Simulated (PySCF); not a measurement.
Assignment exercise: C$_{5}$H$_{11}$O$_{3}$P

Cartesian coordinates in Å; atom numbers follow the order of the lines, from 1:
```xyz
20

O     1.9467    0.8151    1.4180
P     0.8905    0.3553    0.5047
C     1.6558   -0.4012   -1.0112
O     2.6111   -1.3177   -0.5620
C    -0.2204   -0.9144    1.2260
C    -1.4936   -1.0849    0.3989
O    -2.1959    0.1198    0.2080
C    -1.5509    1.0304   -0.6469
C    -0.2988    1.6506   -0.0267
H     0.9450   -0.9480   -1.6311
H     2.1128    0.4016   -1.6116
H     3.1254   -0.8832    0.1348
H    -0.4594   -0.5649    2.2342
H     0.3237   -1.8579    1.3076
H    -1.2496   -1.5348   -0.5759
H    -2.1929   -1.7453    0.9201
H    -2.2920    1.8088   -0.8506
H    -1.2906    0.5371   -1.5964
H    -0.5569    2.2053    0.8792
H     0.1850    2.3388   -0.7223
```

Computed data (PySCF): shieldings: GIAO PBE0/pcSseg-1, GFN2-xTB geometry. Single conformer, non-relativistic Hamiltonian, in vacuum, rapidly exchanging positions averaged.

δ = σ(ref) − σ, references computed at the same level: 13C and 1H vs TMS.

(1) Assign these signals to the numbered atoms. 13C{1H} NMR (computed): δ 69.8, 61.7, 32.9.

(2) Assign these signals to the numbered atoms. 1H NMR (400 MHz, computed): δ 4.43 (m, 2H), 4.03 (m, 2H), 3.20 (m, 2H), 2.09 (m, 2H), 1.98 (br s, 1H), 1.83 (m, 2H).

Answers

(1) 
| δ (ppm) | atoms | environment | reason |
| --- | --- | --- | --- |
| 69.8 | C6/C8 | sp3 CH2 bonded to O | pulled downfield by the heteroatom |
| 61.7 | C3 | sp3 CH2 bonded to O and P | the inductive effect lowers its shielding |
| 32.9 | C5/C9 | sp3 CH2 bonded to P | – |

(2) 
| δ (ppm) | atoms | environment | reason |
| --- | --- | --- | --- |
| 4.43 | H16/H17 | hydrogen on an sp3 CH2 bonded to O | its carbon carries O, hence the downfield position |
| 4.03 | H10/H11 | hydrogen on an sp3 CH2 bonded to O and P | its carbon carries O, which withdraws density |
| 3.20 | H15/H18 | hydrogen on an sp3 CH2 bonded to O | its carbon carries O, an electronegative neighbour |
| 2.09 | H13/H19 | hydrogen on an sp3 CH2 bonded to P | – |
| 1.98 | H12 | hydrogen on an alcohol oxygen | labile proton, position sensitive to the medium |
| 1.83 | H14/H20 | hydrogen on an sp3 CH2 bonded to P | – |

H13/H19 and H12 lie closer than the usual error of such a calculation, so a measured spectrum could show them in the other order.

OH and NH positions are those of a molecule without intermolecular hydrogen bonds; in solution they move with solvent, concentration and temperature, and exchange usually removes their couplings. Splittings by 31P in the carbon and heteronuclear signals aren't shown, as no couplings were computed. Shifts are as computed. Against solution values, carbons near 30 ppm lie about +3 ppm off and those near 130 ppm about +5 ppm. Of 1211 compounds with measured shifts, 218 miss one by over three times the rms of a fit or turn the order of signals round; such compounds aren't used in these exercises. No couplings were computed; multiplicities are counted from neighbouring protons, with m where these are inequivalent, close in shift, in a saturated or five-membered ring or joined by F or P, and br s for small geminal =CH2 splittings.

The PBE0/pcSseg-1 NMR shielding run behind this (20 atoms in its input) took 67 s (wall time) on one thread (processor not recorded).
